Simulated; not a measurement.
Reactions of ClFH5NO2Si2 (`O[Si](O)(F)N[SiH2]Cl`).

Calculated with an electronic-structure code (gas phase, PBE0-D4/def2-TZVP geometries, no zero-point term in ΔE). CCSD(T)/CBS is the MP2 limit (def2-TZVPP, def2-QZVPP) plus CCSD(T) − MP2 in def2-TZVPP, frozen cores. This one scheme is used for every species, atoms too. No spin–orbit coupling; open shells (•) take unrestricted orbitals. Spin–orbit coupling would lower the free atoms: a little for Cl, F, O, Si. One conformer a species, not always the lowest.

| reaction | MP2/CBS(def2) (kcal/mol) | CCSD(T)/CBS(def2) (kcal/mol) |
| --- | --- | --- |
| `O[Si](O)(F)N[SiH2]Cl` + `S[SiH2]Cl` → `Cl[SiH2]S[SiH2]Cl` + `N[Si](O)(O)F` | -0.8 | 0.6 |
| `O[Si](O)(F)N[SiH2]Cl` + H–F → `O[Si](O)(F)N[SiH2]F` + HCl | -8.7 | -10.0 |
| `O[Si](O)(F)N[SiH2]Cl` + `BC[SiH2]Cl` → `O[Si](O)(F)C[SiH2]Cl` + `BN[SiH2]Cl` | -14.0 | -14.0 |
| `O[Si](O)(F)N[SiH2]Cl` + `O[SiH](O)F` → `O[SiH](F)O[SiH2]Cl` + `N[Si](O)(O)F` | -12.3 | -12.3 |
| `O[Si](O)(F)N[SiH2]Cl` → Cl• + F• + 5 H• + N• + 2 O• + 2 Si• | 1154.7 | 1121.6 |
| `O[Si](O)(F)N[SiH2]Cl` + `C=N` → `C=N[SiH2]Cl` + `N[Si](O)(O)F` | 3.9 | 4.6 |

Largest T1 diagnostic: 0.012, for `C=N[SiH2]Cl`.

Wall-clock times of runs on species here: PBE0-D4/def2-TZVP vibrational analysis (10 runs), 1.2 s to 2.9 min each. They ran on 2 to 4 threads of various AMD EPYC, Arm Neoverse and Intel Xeon processors (where recorded). Some shared hosts; development build.
